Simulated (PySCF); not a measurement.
Al2(mu-NH2)2(F)4 (Al₂F₄H₄N₂), SMILES [F][Al]([F])[NH2].[NH2][Al]([F])[F] (of the two monomers; the molecule is their bridged dimer), neutral, multiplicity 1. Atoms are numbered in the order given.

```xyz
12

Al     0.0000     0.0000     1.3892
Al     0.0000     0.0000    -1.3892
N      1.3552     0.0000     0.0000
H      1.9664     0.8208     0.0000
H      1.9664    -0.8208     0.0000
F      0.0000    -1.4497     2.2126
F      0.0000     1.4497     2.2126
N     -1.3552     0.0000     0.0000
H     -1.9664     0.8208     0.0000
H     -1.9664    -0.8208     0.0000
F      0.0000    -1.4497    -2.2126
F      0.0000     1.4497    -2.2126
```
Charge 0, spin multiplicity 1.

The structure is a stationary point at B3LYP-D3(BJ)/def2-SVP. The isomer is the one that the SMILES or the coordinates give; other isomers of the formula were not compared. One conformer was computed; it need not be the lowest.

These are PBE/def2-TZVP run with PySCF values and carry that method's errors.

The molecule is in vacuum.

### Question
Estimate the frontier levels, gap, dipole moment. (The exact figures need the calculation; the answer reports its results.)

### Answer

```yaml
highest_occupied_level: -8.34 eV
lowest_empty_level: -1.37 eV
orbital_gap: 6.97 eV
dipole_moment: 0.00 D
quadrupole, principal values (traceless, Buckingham form, about the centre of nuclear charge): -20.32, -6.98, 27.29 D·Å
```
